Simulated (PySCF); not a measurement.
## Ionisation energy of U(70+) by level of theory

U(70+) [Ar] 3d4 [3d3/2^4, M_J = 0] → U(71+) [Ar] 3d3 [3d3/2^3, M_J = 3/2], as a difference of total energies. Calculation: PySCF 2.14, in an even-tempered Gaussian basis (15 s from 25 bohr⁻², ratio 2.8; 13 p from 33 bohr⁻², ratio 2.8; 8 d from 33 bohr⁻², ratio 2.8; 3 f from 110 bohr⁻², ratio 3); the two-component X2C-1e Hamiltonian. Correlated levels: [Ne] frozen; the 72 highest virtual spinors dropped. "Screened" scales the spin-orbit matrix elements by Boettger's factors to mimic the two-electron term; Breit and QED terms are absent.

| method | ionisation energy (eV) |
| --- | --- |
| GHF (spin-free) | 8546.4 |
| GMP2 (spin-free) | 8546.4 |
| GHF (screened spin-orbit) | 8655.0 |
| GMP2 (screened spin-orbit) | 8655.9 |

Breit and QED terms and the two-electron picture change are absent.

The spin-free rows relax to the high-spin LS determinant and lack the spin-orbit shift.

The labels give the starting determinants; with spin-orbit coupling the two ends relaxed to ⟨J²⟩ = 0.00, ⟨L²⟩ = 2.56, ⟨S²⟩ = 2.56 and ⟨J²⟩ = 3.75, ⟨L²⟩ = 7.52, ⟨S²⟩ = 2.14.

For comparison: 8650 ± 60 eV (theoretical estimate listed by NIST; NIST Atomic Spectra Database, ionization energies).
